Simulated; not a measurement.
Reactions of C2H5NTe, SMILES `C=C(N)[TeH]`.

Calculated with an electronic-structure code (gas phase, PBE0-D4/def2-TZVP geometries, no zero-point term in ΔE). CCSD(T)/CBS is the MP2 limit (def2-TZVPP, def2-QZVPP) plus CCSD(T) − MP2 in def2-TZVPP, frozen cores. This one scheme is used for every species, atoms too. Functionals use def2-TZVPP. B3LYP here is the variant with VWN-RPA as its local correlation; programs differ in this. Open shells (•) are unrestricted, without spin–orbit coupling. Spin–orbit coupling would lower the free atoms: a little for C; strongly for Te. def2 core potentials past Kr. Bonds to I, Te are less sure, by a few kJ/mol each and by 10 to 20 or more in all where they break to atoms, as the def2 sets lack core-valence functions. One conformer a species, not always the lowest. Close contacts that the SMILES don't draw, and that count in the energies: Te···Al 2.86 Å in `[CH3][AlH][CH2][TeH]`.

```
                                                                 reaction  ωB97M-V (kJ/mol)  ωB97X-V (kJ/mol)  B3LYP-D4 (kJ/mol)
                                   `C=C(N)[TeH]` + H₂S → `C=C(N)S` + H₂Te                 4                 3                  6
`C=C(N)[TeH]` + `CO[CH2][AlH][CH3]` → `[CH3][AlH][CH2][TeH]` + `C=C(N)OC`              -100               -97                -92
                               `C=C(N)[TeH]` + HCl → `C=C(Cl)[TeH]` + NH₃                20                21                 21
        `C=C(N)[TeH]` + `COC([SiH3])=S` → `COC(=S)[TeH]` + `C=C(N)[SiH3]`               -13               -13                -20
                                              `C=C(N)[TeH]` → `C=NC[TeH]`                30                27                 26
                                   `C=C(N)[TeH]` → 2 C• + 5 H• + N• + Te•              3176              3181               3193
                               `C=C(N)[TeH]` + CH₃NH₂ → `C=C(N)NC` + H₂Te               -17               -19                -13
                                `C=C(N)[TeH]` + CH₄ → `C=C(C)[TeH]` + NH₃                -4                -3                  0
                          `C=C(N)[TeH]` + `ICCI` → `[TeH]CI` + `C=C(N)CI`                -3                -3                 -3
```

(1) Give the CCSD(T)/CBS values in the same order. (An estimate is asked.)

Largest T1 diagnostic: 0.017, for `COC([SiH3])=S`.

Results:

(1) The program gave: 12, -102, 15, -16, 27, 3184, -5, -12, -2 kJ/mol.

Wall times of runs on species here (2 to 14 atoms): PBE0-D4/def2-TZVPP single point (21 runs), 0.2 to 4 s each; B97M-V/def2-TZVPP single point (14 runs), 0.55 to 13 s each; wB97X-V/def2-TZVPP single point (21 runs), 0.45 to 11 s each; wB97M-V/def2-TZVPP single point (21 runs), 0.7 to 15 s each; PBE0-D4/def2-TZVP relaxation (21 runs), 0.6 to 45 s each; CCSD(T)/def2-TZVPP single point (21 runs), 0.25 s to 4.6 min each. They ran on 2 to 4 threads of various AMD EPYC, Arm Neoverse and Intel Xeon processors (where recorded). Some hosts were shared, so the times are rough. The program was a development build.
